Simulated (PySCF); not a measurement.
# Isomers of C6H4F2: computed energies against enthalpies of formation

**What was measured.**

CRC Handbook of Chemistry and Physics lists, for the gas at 298.15 K: enthalpy of formation of `Fc1ccc(F)cc1` -306.7 kJ/mol; enthalpy of formation of `Fc1ccccc1F` -293.8 kJ/mol.

How close the calculation comes is told at the end.

Differences of these values give the isomerisation enthalpies. Geometries: GFN2-xTB; runs in PySCF, gas phase, with a dispersion term only where the level names one. Total electronic energies (Eh):

```tsv
SMILES	PBE0/pcSseg-1
Fc1ccc(F)cc1	-430.21587
Fc1ccccc1F	-430.21037
```

Geometry of `Fc1ccc(F)cc1` (Å):
```
atom  x, y, z in Å
F1    -2.6842   -0.3492   -0.0704
C2    -1.3486   -0.1751   -0.0362
C3    -0.5293   -1.2905   -0.0159
C4     0.8417   -1.1123    0.0187
C5     1.3491    0.1753    0.0312
F6     2.6850    0.3480    0.0641
C7     0.5297    1.2906    0.0114
C8    -0.8417    1.1128   -0.0227
H9    -0.9649   -2.2767   -0.0270
H10    1.5130   -1.9557    0.0362
H11    0.9655    2.2766    0.0226
H12   -1.5142    1.9556   -0.0380
```

Geometry of `Fc1ccccc1F` (Å):
```
atom  x, y, z in Å
F1     1.1867    2.4026    0.2324
C2     0.5844    1.2069    0.1150
C3    -0.7957    1.1407    0.0500
C4    -1.4129   -0.0925   -0.0712
C5    -0.6558   -1.2507   -0.1271
C6     0.7254   -1.1864   -0.0612
C7     1.3439    0.0449    0.0598
F8     2.6847    0.1091    0.1250
H9    -1.3649    2.0555    0.0959
H10   -2.4891   -0.1457   -0.1213
H11   -1.1403   -2.2098   -0.2217
H12    1.3349   -2.0751   -0.1017
```

Zero-point and thermal terms are left out, so the computed numbers are electronic energies.

## Comparison

Relative to `Fc1ccc(F)cc1`, the lowest by measurement, in kJ/mol (measured: enthalpies at 298.15 K; computed: electronic energies):

```json
{"SMILES": "Fc1ccc(F)cc1", "measured": "0.0", "PBE0/pcSseg-1": "0.0"}
{"SMILES": "Fc1ccccc1F", "measured": "12.9", "PBE0/pcSseg-1": "14.4"}
```

Measured values: -306.7 kJ/mol (298.15 K; CRC Handbook of Chemistry and Physics) for the first row; the others come from the same table. Unsigned miss: PBE0/pcSseg-1 1.5 kJ/mol. Where a level misses, the cause wasn't examined.

Timing: of two timed runs behind this (PBE0/pcSseg-1 NMR shielding; inputs of 12 atoms), the shorter took 16 s of wall time and the longer 17 s, on one thread of Intel Xeon at 2.3 GHz (where recorded). Some hosts were shared, so the times are rough.
